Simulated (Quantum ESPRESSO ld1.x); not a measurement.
Results of a calculation; reference values are marked as such.
Species: neutral protactinium. Configuration: [Rn] 5f2 6d1 7s2. Level of theory: Dirac Kohn-Sham, HCTH/120, spin-unpolarised, spherical densities, point nucleus; open shells fill j = l - 1/2 first (ld1.x of Quantum ESPRESSO 7.5).

Spin-orbit splittings of the eigenvalues, e(l+1/2) - e(l-1/2), with zeta = 2 splitting/(2l+1) and mean radii in bohr:

| shell | occ. | splitting (eV) | zeta (eV) | <r> j=l-1/2 | <r> j=l+1/2 |
|---|---|---|---|---|---|
| 2p | 6 | 3626 | 2417 | 0.04660 | 0.05669 |
| 3p | 6 | 833.6 | 555.7 | 0.1406 | 0.1587 |
| 3d | 10 | 170.4 | 68.14 | 0.1369 | 0.1423 |
| 4p | 6 | 216.5 | 144.4 | 0.3240 | 0.3603 |
| 4d | 10 | 40.01 | 16.00 | 0.3574 | 0.3683 |
| 4f | 14 | 10.34 | 2.955 | 0.3587 | 0.3642 |
| 5p | 6 | 50.59 | 33.73 | 0.7103 | 0.7895 |
| 5d | 10 | 7.482 | 2.993 | 0.8887 | 0.9171 |
| 5f | 2 | 0.7184 | 0.2053 | 1.568 | 1.634 |
| 6p | 6 | 8.232 | 5.488 | 1.692 | 1.932 |
| 6d | 1 | 0.4592 | 0.1837 | 3.243 | 3.477 |

The run behind this needed 1 s of wall time on one thread (processor not recorded).
